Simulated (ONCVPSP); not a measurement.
**PBE ONCV dataset for ytterbium (Yb), scalar-relativistic all-electron reference.**

```
Element                 : Yb (Z = 70)
Generator               : ONCVPSP 4.0.1
Type                    : optimised norm-conserving Vanderbilt (ONCV)
Functional              : PBE
Relativity              : scalar-relativistic
Frozen core             : [Kr] 4d10 4f13
Valence charge          : 11
Reference configuration : 5s2 5p6 5d1.5 6s1.5
Partial waves           : 5s+6s: rc 2.30 bohr, ncon 5, nbas 10, qcut 4.3 1/bohr, 2 projectors; 5p: rc 1.60 bohr, ncon 4, nbas 8, qcut 5 1/bohr, 2 projectors, debl 1.5 Ha; 5d: rc 3.55 bohr, ncon 5, nbas 10, qcut 3.7 1/bohr, 2 projectors, debl 0.9 Ha
Local potential         : polynomial inside 1.20 bohr (lpopt 3, dvloc0 6 Ha)
Core correction         : none
```

All-electron outer shells of the reference configuration (PBE, scalar-relativistic, ld1.x):

```csv
shell,level (eV),outermost node (bohr),outermost maximum (bohr)
5s,-58.74,0.58,1.07
5p,-30.47,0.62,1.22
4f,-9.04,–,0.48
6s,-4.42,1.44,3.12
5d,-1.59,0.70,1.87
```

What the tests gave:

```json
{
  "Cutoffs needed": "28 Ha and 76 Ha (the cutoffs (Ha) at which the residual kinetic energy of the hardest occupied pseudo-wave falls to 1 and 0.1 mHa per electron)",
  "Ghost test": "no bound ghost flagged; GHOST(+) flagged for d at 239.7 eV",
  "Configuration tests": "1 of 4 tests not solved or not reliable"
}
```

Generation and tests took about 5.4 s on one core of a shared server CPU.
